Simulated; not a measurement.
Results of a calculation; reference values are marked as such.
The actinium ion Ac+, configuration [Rn] 6d1.5 7s0.5 (fractional occupations, a model configuration). Level of theory: scalar-relativistic Kohn-Sham, PBE, spin-polarised, spherical densities, point nucleus; open shells are filled with parallel spins first (spin-orbit coupling, left out, can overturn this in heavy ions) (a radial shooting solver on a logarithmic mesh with Libxc functionals).

Local quantities along the radius. ELF = 1/(1 + alpha^2) is the electron localisation function; alpha = (tau - tau_W)/tau_unif compares the Pauli kinetic energy density with that of the uniform gas (summed over spins). tau is taken from the large components.

r (bohr)	ELF	alpha
0.0005641	1.000	0.01776
0.0007768	1.000	0.01940
0.001061	1.000	0.02174
0.001462	0.999	0.02537
0.002013	0.999	0.03113
0.002772	0.998	0.04079
0.003787	0.997	0.05764
0.005215	0.992	0.09160
0.007181	0.973	0.1668
0.00989	0.890	0.3510
0.01351	0.625	0.7748
0.01861	0.352	1.357
0.02562	0.421	1.172
0.03529	0.685	0.6781
0.04821	0.721	0.6219
0.06639	0.438	1.133
0.09142	0.420	1.176
0.1259	0.700	0.6549
0.172	0.500	1.000
0.2369	0.364	1.323
0.3262	0.713	0.6351
0.4492	0.501	0.9987
0.6137	0.376	1.289
0.8451	0.660	0.7180
1.164	0.387	1.260
1.603	0.512	0.9759
2.19	0.651	0.7316
3.015	0.339	1.396
4.153	0.231	1.822
5.719	0.119	2.723
7.813	0.012	9.026
10.76	0.000	89.07

On this mesh the ELF has minima near r = 0.022, 0.078, 0.20, 0.53, 1.4 bohr, which separate the shells, and maxima near 0.041 (0.74), 0.13 (0.70), 0.33 (0.71), 0.85 (0.66), 1.9 (0.66).

The run behind this took 0.47 s of wall time on one thread of Arm Neoverse N1. The host was shared with other jobs.
